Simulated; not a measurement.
`C[AsH][SeH]` and `C[AsH][AlH2]` differ in one atom or group.

PBE0-D4/def2-TZVP geometries, multiplicity 1. Each molecule was computed in one conformer, which needn't be the lowest.

Scalar relativity is left out up to krypton. Spin–orbit coupling is left out; it splits and shifts lone-pair levels of the heavy atoms by tenths of an eV.

```tsv
property	`C[AsH][SeH]`
LUMO energy (ωB97M-V/def2-TZVPP) / eV	1.11
ideal-gas entropy at 298 K and 1 bar (rigid rotor, harmonic PBE0-D4/def2-TZVP) / J/(mol·K)	332
HOMO energy (ωB97M-V/def2-TZVPP) / eV	-8.93
HOMO–LUMO gap (ωB97M-V/def2-TZVPP) / eV	10.04
LUMO energy (PBE/def2-TZVPP) / eV	-1.58
LUMO energy (PBE0/def2-TZVPP) / eV	-0.75
```

(1) What does the change do to each property? (Estimate.)

Answers

(1) Computed: 
```json
{"property": "LUMO energy (ωB97M-V/def2-TZVPP) / eV", "`C[AsH][AlH2]`": "-0.07", "shift": "-1.18"}
{"property": "ideal-gas entropy at 298 K and 1 bar (rigid rotor, harmonic PBE0-D4/def2-TZVP) / J/(mol·K)", "`C[AsH][AlH2]`": "337", "shift": "5"}
{"property": "HOMO energy (ωB97M-V/def2-TZVPP) / eV", "`C[AsH][AlH2]`": "-8.65", "shift": "0.28"}
{"property": "HOMO–LUMO gap (ωB97M-V/def2-TZVPP) / eV", "`C[AsH][AlH2]`": "8.58", "shift": "-1.46"}
{"property": "LUMO energy (PBE/def2-TZVPP) / eV", "`C[AsH][AlH2]`": "-2.41", "shift": "-0.83"}
{"property": "LUMO energy (PBE0/def2-TZVPP) / eV", "`C[AsH][AlH2]`": "-1.68", "shift": "-0.93"}
```

With PBE0 the HOMO rises by 0.15 eV and the LUMO falls by 0.93 eV, so the gap narrows by about 1.08 eV. PBE moves the HOMO by 0.01 eV and ωB97M-V by 0.28 eV. The zero-point energy changes by 12.7 kJ/mol with +3 modes.

Positive LUMOs are unbound, so they and the gaps depend on the basis.

Wall-clock times of runs on species here (8 to 9 atoms): PBE0-D4/def2-TZVPP single point (2 runs), 2.1 to 2.3 s each; B97M-V/def2-TZVPP single point (2 runs), 6.5 s each; wB97M-V/def2-TZVPP single point (2 runs), 8 to 9 s each; PBE0-D4/def2-TZVP relaxation (2 runs), 16 to 25 s each; PBE0-D4/def2-TZVP vibrational analysis (2 runs), 78 to 89 s each. They ran on 4 threads (processor not recorded). The program was a development build.
